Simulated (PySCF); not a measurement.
Predicted microwave data (PBE0-D3(BJ)/def2-SVP geometry optimisation, gas phase (PySCF)) for one isomer of C4H9B:

| Item | Value |
| --- | --- |
| Rotational constants | A = 7607, B = 3755, C = 2896 MHz |
| Dipole components | \|μa\| = 0.34 D, \|μb\| = 1.15 D, \|μc\| = 0.01 D |
| Inertial defect | -26.52 u·Å² |
| κ | -0.64 |

**Question.** Which candidate fits, each taken in the one conformer that was computed?
A. `B/C(C)=C\C`
B. BMe2(vinyl), `C=CB(C)C`
C. `[BH2:1][C@@H:2]1[CH2:3][C@H:4]1[CH3:5]` with H–B1–C2–C3 -151° and 30°
D. `[BH2:1][CH2:2][CH2:3][CH:4]=[CH2:5]` with H–B1–C2–C3 179° and -1°, B1–C2–C3–C4 180°, C2–C3–C4–C5 119°
E. `[BH2:1][C:2](=[CH2:3])[CH2:4][CH3:5]` with B1–C2–C4–C5 -70°
F. `[BH:1]1[CH2:2][CH2:3][CH2:4][CH2:5]1` with C5–B1–C2–C3 11°, B1–C2–C3–C4 -30°, C2–C3–C4–C5 38°, C3–C4–C5–B1 -30°

**Answer.** E. It is BC(=C)CC, an asymmetric top, point group C1. The candidates at the same level (rigid rotor, commonest isotopes):

```json
{"SMILES": "BCCC=C", "A (MHz)": "19060", "B (MHz)": "2181", "C (MHz)": "2138", "μa (D)": "0.22", "μb (D)": "0.37", "μc (D)": "0.10", "Δ (u·Å²)": "-21.92", "point group": "C1", "rotor": "near-prolate asymmetric top"}
{"SMILES": "B/C(C)=C\\C", "A (MHz)": "8385", "B (MHz)": "3591", "C (MHz)": "2595", "μa (D)": "0.85", "μb (D)": "1.29", "μc (D)": "0.00", "Δ (u·Å²)": "-6.25", "point group": "Cs", "rotor": "asymmetric top"}
{"SMILES": "BC(=C)CC", "A (MHz)": "7607", "B (MHz)": "3755", "C (MHz)": "2896", "μa (D)": "0.34", "μb (D)": "1.15", "μc (D)": "0.01", "Δ (u·Å²)": "-26.52", "point group": "C1", "rotor": "asymmetric top"}
{"SMILES": "B[C@@H]1C[C@H]1C", "A (MHz)": "10095", "B (MHz)": "3625", "C (MHz)": "3148", "μa (D)": "1.42", "μb (D)": "0.41", "μc (D)": "0.16", "Δ (u·Å²)": "-28.97", "point group": "C1", "rotor": "asymmetric top"}
{"SMILES": "C=CB(C)C", "A (MHz)": "7238", "B (MHz)": "3549", "C (MHz)": "2453", "μa (D)": "0.32", "μb (D)": "0.02", "μc (D)": "0.05", "Δ (u·Å²)": "-6.22", "point group": "–", "rotor": "asymmetric top"}
{"SMILES": "B1CCCC1", "A (MHz)": "6911", "B (MHz)": "6481", "C (MHz)": "3761", "μa (D)": "0.00", "μb (D)": "0.41", "μc (D)": "0.00", "Δ (u·Å²)": "-16.76", "point group": "C2", "rotor": "asymmetric top"}
```

`B[C@@H]1C[C@H]1C` has A 33 % too high; `BCCC=C` has A 151 % too high; `B/C(C)=C\C` has C 10 % too low; `B1CCCC1` has B 73 % too high; `C=CB(C)C` has C 15 % too low. No structure here is proved a minimum.

Time and hardware: 6 timed runs behind this (PBE0-D3(BJ)/def2-SVP geometry optimisation; inputs of 14 atoms) took 16 s to 2.9 min of wall time each (median 28 s), on one thread of various Arm Neoverse and Intel Xeon processors (where recorded). Some hosts were shared with other jobs, which can slow a run.
